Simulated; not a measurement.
Reaction (redistribution): `PS[CH2][SnH3]` + `CB(C)N` → `C[B](C)[SnH3]` + `NCSP`

Program: an electronic-structure code. Geometries: PBE0-D4/def2-TZVP. ΔE: electronic, gas phase. CCSD(T)/CBS is the MP2 limit (def2-TZVPP, def2-QZVPP) plus CCSD(T) − MP2 in def2-TZVPP, frozen cores. Elements past krypton have def2 core potentials. For Sn outer-core shells are correlated without core-valence functions, which leaves a few kJ/mol of doubt a bond. Each species was taken in one conformer, which may not be the lowest.

```json
{"species": "`PS[CH2][SnH3]`", "HF/CBS(def2) energy (Eh)": "-993.59911"}
{"species": "`CB(C)N`", "HF/CBS(def2) energy (Eh)": "-159.66715"}
{"species": "`C[B](C)[SnH3]`", "HF/CBS(def2) energy (Eh)": "-319.03009"}
{"species": "`NCSP`", "HF/CBS(def2) energy (Eh)": "-834.16843"}
```

Q: Work out ΔE.

A: ΔE = (-319.03009) + (-834.16843) − (-993.59911) − (-159.66715) = 0.06774 Eh = +42.5 kcal/mol. CCSD(T)/CBS gives +43.0 kcal/mol.

Largest T1 diagnostic among the species: 0.013.

From PBE to PBE0 (25 % exact exchange), in def2-TZVPP and without D4, ΔE moves by +1.1 kcal/mol.

Wall-clock times of runs on species here (10 to 13 atoms): PBE0-D4/def2-TZVPP single point (4 runs), 2.6 to 4.5 s each; PBE0-D4/def2-TZVP vibrational analysis (3 runs), 2.9 to 3.3 min each. They ran on 2 to 4 threads of Arm Neoverse V1 or Arm Neoverse V2 (where recorded). Some hosts were shared, so the times are rough. The program was a development build.
